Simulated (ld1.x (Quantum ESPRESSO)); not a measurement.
Pseudopotential generation for Tm: TM, LDA (PZ), scalar-relativistic.

- Element: Tm (Z = 69)
- Generator: ld1.x (Quantum ESPRESSO) 7.5
- Type: norm-conserving Troullier–Martins (Kleinman–Bylander form)
- Functional: LDA (PZ)
- Relativity: scalar-relativistic
- Frozen core: [Kr] 4d10
- Valence charge: 23
- Reference configuration: 4f13 5s2 5p6 5d0.5 6s1.5 6p0
- Partial waves: 5p (bound): rc 2.10 bohr; 5d (bound): rc 3.65 bohr; 4f (bound): rc 1.20 bohr; 5s (bound): rc 1.45 bohr
- Local potential: the s channel
- Core correction: a·sin(br)/r model core, default radius (core density twice the valence density)

Occupied shells without a wave of their own: 6s. They enter only through the test configuration that unscreens the potential, and ld1.x also counts them in the model core charge.

All-electron outer shells of the reference configuration (LDA (PZ), scalar-relativistic, ld1.x):

| shell | level (eV) | outermost node (bohr) | outermost maximum (bohr) |
| --- | --- | --- | --- |
| 4p | -325.40 | 0.26 | 0.49 |
| 4d | -171.18 | 0.24 | 0.50 |
| 5s | -53.21 | 0.59 | 1.10 |
| 5p | -26.75 | 0.64 | 1.26 |
| 6s | -3.99 | 1.49 | 3.29 |
| 4f | -3.02 | – | 0.49 |
| 6p | -1.21 | 1.84 | 4.79 |
| 5d | -0.87 | 0.72 | 2.18 |

Results:

| Property | Result |
| --- | --- |
| Cutoffs needed | 300 Ry and over 300 Ry (the cutoffs (Ry, on a coarse ladder) from which the occupation-weighted sum of valence levels, in a spherical-Bessel basis at the reference potential, stays within 10 and 1 mRy of its value at 400 Ry) |
| Ghost test | no extra level below or beside the all-electron valence levels (p, d, f, s tested) (spherical-Bessel basis up to 400 Ry, 20 bohr box) |
| Configuration tests | 1 of 9 tests not solved or not reliable |

ld1.x takes every shell without a wave as core, so the model core holds the 6s electrons as well and exchange and correlation see them twice. This cancels in the reference configuration, but the file is broken for other ones, and its errors say nothing about a proper core correction.

Generation and tests took about 2.8 s on one core of a shared server CPU.
